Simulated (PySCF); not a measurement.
# Two-component Hartree-Fock for Bk⁶⁵⁺ (berkelium, charge +65)

Start: [Ar] 3d10 4s2 4p2; 4p1/2 filled at m_j = -1/2, +1/2. Calculated with PySCF 2.14 in an uncontracted even-tempered set (15 s from 12 bohr⁻², ratio 2.8; 14 p from 16 bohr⁻², ratio 2.8; 8 d from 29 bohr⁻², ratio 2.8; 4 f from 66 bohr⁻², ratio 3): generalised Hartree-Fock with the X2C-1e Hamiltonian and a Gaussian nucleus; one run each with spin-orbit coupling (SO) switched off, then screened by Boettger's factors.

| spinor shell | electrons | ε, spin-free (eV) | ε, screened SO (eV) | weight of nominal j (screened SO) | rms radius, screened SO (bohr) |
| --- | --- | --- | --- | --- | --- |
| 1s1/2 | 2 | -136605.0 | -136479.3 | 1.000 | 0.0140 |
| 2s1/2 | 2 | -29569.8 | -29524.4 | 1.000 | 0.0569 |
| 2p1/2 | 2 | -24927.1 | -28660.4 | 1.000 | 0.0474 |
| 2p3/2 | 4 | -24927.1 | -23641.7 | 1.000 | 0.0576 |
| 3s1/2 | 2 | -10514.9 | -10495.4 | 1.000 | 0.144 |
| 3p1/2 | 2 | -9209.3 | -10119.6 | 1.000 | 0.136 |
| 3p3/2 | 4 | -9209.3 | -8877.6 | 1.000 | 0.155 |
| 3d3/2 | 4 | -8180.9 | -8318.2 | 1.000 | 0.133 |
| 3d5/2 | 6 | -8180.9 | -8070.4 | 1.000 | 0.138 |
| 4s1/2 | 2 | -5077.2 | -5070.7 | 1.000 | 0.299 |
| 4p1/2 | 2 | -4636.0 | -4930.1 | 1.000 | 0.288 |

```csv
quantity,spin-free,screened SO
E (hartree),-28307.75658,-28447.12627
M_J,0,0
⟨J²⟩,2.000,0.000
⟨L²⟩,2.000,1.469
⟨S²⟩,2.000,1.469
```

Breit and QED terms are absent; they matter most for the inner s and p1/2 levels.

Densities and radii are taken from the X2C orbitals without a picture-change correction, which distorts them close to the nucleus.

Without spin-orbit coupling the j labels of p, d and f shells carry no meaning; the spin-free column gives the mean over the occupied spinors of each nl shell.

Cost: of two timed runs behind this, the shorter took 11 s of wall time and the longer 20 s, on one thread of Arm Neoverse N1. The hosts were shared with other jobs. Work shared with other runs, such as the integrals, isn't counted.
